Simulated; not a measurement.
Species: Cs. Configuration: [Xe] 6s1.

Method: scalar-relativistic Kohn-Sham, LDA (Slater exchange, Perdew-Zunger correlation), spin-polarised, spherical densities, finite nucleus; open shells are filled with parallel spins first (spin-orbit coupling, left out, can overturn this in heavy ions); Fermi nuclear charge, rms radius 4.8041 fm; computed with a radial shooting solver on a logarithmic mesh with Libxc functionals.

Energy parts (eV):
total: -211719.38
kinetic: 222996.66
electron-nucleus: -512495.43
Hartree: 82836.83
exchange-correlation: -5057.44

Orbitals (lengths in bohr, moments of r in powers of bohr; <r^-3> diverges for s and p1/2):
| orbital | occ. | eigenvalue (eV) | <r^-3> | <r> | <r^4> |
|---|---|---|---|---|---|
| 1s up | 1 | -35758.21 | - | 0.02613 | 2.252e-06 |
| 1s down | 1 | -35758.20 | - | 0.02613 | 2.252e-06 |
| 2s up | 1 | -5610.173 | - | 0.1122 | 0.0003788 |
| 2s down | 1 | -5610.170 | - | 0.1122 | 0.0003788 |
| 2p up | 3 | -5035.646 | 6580 | 0.09825 | 0.0002747 |
| 2p down | 3 | -5035.643 | 6580 | 0.09825 | 0.0002747 |
| 3s up | 1 | -1165.810 | - | 0.2995 | 0.01593 |
| 3s down | 1 | -1165.806 | - | 0.2995 | 0.01593 |
| 3p up | 3 | -980.8552 | 1281 | 0.2973 | 0.01666 |
| 3p down | 3 | -980.8511 | 1281 | 0.2973 | 0.01666 |
| 3d up | 5 | -708.4993 | 176.5 | 0.2737 | 0.01421 |
| 3d down | 5 | -708.4954 | 176.5 | 0.2737 | 0.01421 |
| 4s up | 1 | -219.6608 | - | 0.6950 | 0.4361 |
| 4s down | 1 | -219.6526 | - | 0.6950 | 0.4361 |
| 4p up | 3 | -160.4438 | 264.2 | 0.7399 | 0.5871 |
| 4p down | 3 | -160.4346 | 264.2 | 0.7399 | 0.5870 |
| 4d up | 5 | -74.2137 | 28.61 | 0.8374 | 1.116 |
| 4d down | 5 | -74.2015 | 28.61 | 0.8374 | 1.115 |
| 5s up | 1 | -26.8643 | - | 1.737 | 17.59 |
| 5s down | 1 | -26.8330 | - | 1.736 | 17.45 |
| 5p up | 3 | -13.5953 | 31.56 | 2.093 | 40.89 |
| 5p down | 3 | -13.5304 | 31.80 | 2.083 | 39.61 |
| 6s up | 1 | -2.3846 | - | 5.479 | 1826 |
| 6s down | 0 | -1.8788 | - | 5.600 | 2144 |
| 6p up | 0 | -0.8827 | 1.710 | 7.547 | 6795 |
| 5d up | 0 | -0.5920 | 0.5231 | 5.579 | 3477 |
| 6p down | 0 | -0.5018 | 1.253 | 8.512 | 12370 |
| 5d down | 0 | -0.2134 | 0.5252 | 6.175 | 7576 |
| 7s up | 0 | -0.0737 | - | 17.21 | 263700 |
| 7s down | 0 | -0.0288 | - | 22.14 | 1005000 |

The highest occupied level is 6s up at -2.385 eV. The density falls to 0.001 e/bohr^3 at r = 4.78 bohr.

Time and hardware: the calculation behind this took 0.21 s of wall time on one thread (processor not recorded).
